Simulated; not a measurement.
Fm64+, 36 electrons, occupied as [Kr].

Method: non-relativistic Kohn-Sham, LB94 model potential, spin-polarised, spherical densities, point nucleus; relativity is left out, which matters for an element this heavy; computed with a radial shooting solver on a logarithmic mesh with Libxc functionals.

Energy parts (eV):
kinetic: 757564.82
electron-nucleus: -1632802.50
Hartree: 127499.77
(The LB94 potential has no energy functional, so no total or exchange-correlation energy is given.)

Orbitals (lengths in bohr, moments of r in powers of bohr; r(90%) holds 90 % of the orbital's charge):
1s: occ. 2; eigenvalue (eV) -123612.2; <1/r> 99.48; r(90%) 0.0268; <r> 0.01510
2s: occ. 2; eigenvalue (eV) -25016.29; <1/r> 23.72; r(90%) 0.0962; <r> 0.06289
2p: occ. 6; eigenvalue (eV) -24408.66; <1/r> 23.77; r(90%) 0.0853; <r> 0.05297
3s: occ. 2; eigenvalue (eV) -9171.013; <1/r> 9.601; r(90%) 0.221; <r> 0.1528
3p: occ. 6; eigenvalue (eV) -8879.224; <1/r> 9.567; r(90%) 0.213; <r> 0.1444
3d: occ. 10; eigenvalue (eV) -8346.149; <1/r> 9.502; r(90%) 0.190; <r> 0.1244
4s: occ. 2; eigenvalue (eV) -4607.523; <1/r> 4.952; r(90%) 0.412; <r> 0.2932
4p: occ. 6; eigenvalue (eV) -4473.243; <1/r> 4.916; r(90%) 0.408; <r> 0.2875

The highest occupied level is 4p at -4473.2 eV. The electron density at the nucleus is 7.25e+05 e/bohr^3.

Cost: the run behind this took 0.12 s (wall time) on one thread (processor not recorded).
